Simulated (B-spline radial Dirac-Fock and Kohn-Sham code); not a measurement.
**Magnetic form factor of the 5d shell of Sg³⁷⁺**

System: Sg³⁷⁺ in the configuration [Xe] 4f14 5d1 (predicted ground configuration).

Input of the calculation (task.json; shells as n, l, electrons):

```json
{"items": [{
  "Z": 106,
  "q": 37,
  "cfg": [[1, 0, 2], [2, 0, 2], [2, 1, 6], [3, 0, 2], [3, 1, 6], [3, 2, 10], [4, 0, 2], [4, 1, 6], [4, 2, 10], [4, 3, 14], [5, 0, 2], [5, 1, 6], [5, 2, 1]],
  "A": 269,
  "rrms": 5.9666,
  "do": ["scatter"],
  "s": [0.0, 0.05, 0.1, 0.15, 0.2, 0.25, 0.3, 0.35, 0.4, 0.45, 0.5, 0.6, 0.7, 0.8, 0.9, 1.0, 1.1, 1.2, 1.4, 1.6, 1.8, 2.0, 2.5, 3.0, 3.5, 4.0, 5.0, 6.0],
  "pz": [0, 0.1, 0.14, 0.19, 0.25, 0.34, 0.47, 0.64, 0.87, 1.2, 1.6, 2.2, 3.0, 4.0, 5.5, 7.5, 10.0, 14.0, 19.0, 26.0, 35.0],
  "hv_scatter": [1000, 5000, 8047.8, 20000, 30000, 50000, 100000, 1000000]
}]}
```

Launch: `python xray_run.py task.json out`

Level of theory: configuration-average Dirac-Fock orbitals; a radial finite-basis atomic code. ⟨j_K⟩ is the integral of the 5d radial density with the spherical Bessel function j_K(4πsr), s = sin θ/λ.

```
s (Å⁻¹)     ⟨j0⟩    ⟨j2⟩    ⟨j4⟩
      0   1.0000  0.0000  0.0000
   0.05   0.9933  0.0027  0.0000
    0.1   0.9736  0.0105  0.0000
   0.15   0.9414  0.0232  0.0002
    0.2   0.8978  0.0401  0.0006
   0.25   0.8442  0.0605  0.0014
    0.3   0.7822  0.0834  0.0027
   0.35   0.7138  0.1078  0.0048
    0.4   0.6409  0.1326  0.0078
   0.45   0.5655  0.1569  0.0119
    0.5   0.4897  0.1796  0.0171
    0.6   0.3439  0.2167  0.0310
    0.7   0.2157  0.2390  0.0489
    0.8   0.1134  0.2440  0.0695
    0.9   0.0403  0.2325  0.0905
      1  -0.0044  0.2072  0.1096
    1.1  -0.0244  0.1727  0.1245
    1.2  -0.0256  0.1338  0.1338
    1.4   0.0031  0.0603  0.1327
    1.6   0.0392  0.0108  0.1093
```

Radial moments of the shell: ⟨r²⟩ = 0.3623, ⟨r⁴⟩ = 0.1809, ⟨r⁶⟩ = 0.1131 in powers of bohr.
